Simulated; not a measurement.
Reactions of BH$_{6}$NSi (`B[SiH2]N`).

Computed with an electronic-structure code on PBE0-D4/def2-TZVP structures; ΔE is electronic, products minus reactants. CCSD(T)/CBS adds triple-zeta CCSD(T) − MP2 to the extrapolated MP2 energy (def2 sets, frozen cores). This one scheme is used for every species. Functionals use def2-TZVPP. Elements past krypton have def2 core potentials. For Sn outer-core shells are correlated without core-valence functions, which leaves a few kJ/mol of doubt a bond. One conformer a species, not always the lowest. Close contacts that the SMILES don't draw, and that count in the energies: Cl···B 2.10 Å in `[BH2][SnH2][CH2]Cl`.

| reaction | r2SCAN-D4 (kJ/mol) | MP2/CBS(def2) (kJ/mol) | CCSD/CBS(def2) (kJ/mol) | PBE-D4 (kJ/mol) |
| --- | --- | --- | --- | --- |
| `B[SiH2]N` + `BO` → `BO[SiH2]B` + NH₃ | -37 | -40 | -41 | -32 |
| `B[SiH2]N` + `C=NCF` → `C=NC(F)[SiH2]N` + BH₃ | -10 | -19 | -8 | -5 |
| `B[SiH2]N` + `[CH3][SnH2][CH2]Cl` → `[BH2][SnH2][CH2]Cl` + `C[SiH2]N` | -48 | -49 | -32 | -54 |
| `B[SiH2]N` + `N[Si](O)(Cl)Cl` → `N[SiH2]O[Si](N)(Cl)Cl` + BH₃ | -148 | -164 | -155 | -130 |

Task: Give the CCSD(T)/CBS values in the same order. (Best estimate.)

Result: the program gave: -40, -11, -40, -154 kJ/mol.

Largest T1 diagnostic: 0.014, for `BO`.

Wall-clock times of runs on species here: PBE0-D4/def2-TZVP vibrational analysis (8 runs), 3.5 s to 2.2 min each. They ran on 2 to 4 threads of various AMD EPYC and Arm Neoverse processors (where recorded). Some shared hosts; development build.
